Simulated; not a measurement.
CNO, charge -1, singlet (typed; the unrestricted solution is spin-contaminated), at a GFN2-xTB geometry (a state made from the parent by changing its charge) (the cyanate anion), with bond 1-2 at 1.25 times its length.

Here is a job for the program.
Input:
```yaml
crystal:
  periodic: [false, false, false]
  atoms:
    - {symbol: N, position_ang: [0.00000000, 0.00000000, -1.53301561]}
    - {symbol: C, position_ang: [-0.00000000, -0.00000000, -0.07274307]}
    - {symbol: O, position_ang: [0.00000000, 0.00000000, 1.14039827]}
basis:
  gaussian:
    orbitals: def2-SVP
hamiltonian:
  xc: hf
total_charge: -1
scf: {lower_state_search: standard}
magnetization: {spin_polarized: true}
```

Problem. Estimate the number of basis functions that HF/def2-SVP returns for this input.

Solution. 42

Problem. What is the computed <S^2> (HF/def2-SVP)?

Solution. 0.367

Problem. Give the total energy at the level HF/def2-SVP.

Solution. -166.9572 Eh
